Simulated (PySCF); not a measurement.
Labels have come off several samples. The candidates:

A. `FC(F)(F)[SiH2]n1cccc1`
B. `C[Si@H]1[SiH2]O[SiH2][SiH2][SiH2]1`
C. `C#CC1(C)[SiH2]P[SiH2]1`

Spectrum 1. 1H NMR (400 MHz, computed): δ 6.87 (m, 2H), 6.73 (m, 2H), 5.25 (m, 2H). 13C{1H} NMR (computed): δ 138.1 (C), 127.4 (CH), 119.5 (CH).

Spectrum 2. 1H NMR (400 MHz, computed): δ 5.17 (m, 2H), 4.75 (m, 2H), 2.06 (s, 1H), 1.84 (m, 1H), 1.53 (s, 3H). 13C{1H} NMR (computed): δ 93.8 (C), 78.9 (CH), 25.9 (CH3), 18.4 (C).

Spectrum 3. 1H NMR (400 MHz, computed): δ 5.75 (m, 1H), 5.71 (m, 1H), 5.67 (m, 1H), 5.66 (m, 1H), 4.06 (m, 1H), 3.84 (m, 1H), 3.66 (m, 1H), 3.29 (m, 1H), 3.26 (m, 1H), 0.13 (d, 3H). 13C{1H} NMR (computed): δ -7.9 (CH3).

Calculated, not measured (PySCF 2.14): PBE0/pcSseg-1 with gauge-including orbitals, GFN2-xTB geometry. Rapidly exchanging positions averaged, in vacuum, one conformer, relativity neglected.

δ = σ(ref) − σ, references computed at the same level: TMS for 1H and 13C. Splittings of carbon signals by F and P are missing where no couplings were computed. Where no couplings were computed, multiplicities follow the n + 1 count of equivalent neighbours, and m marks all less simple cases (inequivalent or close neighbours, rings, F or P nearby). Shifts are as computed. Against solution values, carbons near 30 ppm lie about +3 ppm off and those near 130 ppm about +5 ppm. Of 1211 compounds with measured shifts, 218 miss one by over three times the rms of a fit or turn the order of signals round; such compounds aren't used in these exercises.

**Question.** Which spectrum belongs to which compound?

**Answer.** 1–A, 2–C, 3–B.

- Spectrum 1 (A): 3 13C signals; δC 138.1 is a CF3 carbon; δH 6.87 is the hydrogen on an aromatic CH next to a ring nitrogen.
- Spectrum 2 (C): 4 13C signals; δC 93.8 is an alkyne carbon; δC 78.9 is a terminal alkyne carbon.
- Spectrum 3 (B): a single 13C signal, at -7.9 ppm (methyl carbon bonded to Si); δH 0.13 is the hydrogen on a methyl carbon bonded to Si; δH 5.75 is the hydrogen on a silicon bonded to O, Si, in a 6-membered ring.

Time and hardware: 3 timed runs behind this (PBE0/pcSseg-1 NMR shielding; inputs of 16 to 19 atoms) took 27 to 45 s of wall time each, on one thread of Arm Neoverse V1 or Arm Neoverse V2. The hosts were shared, so the times are rough.
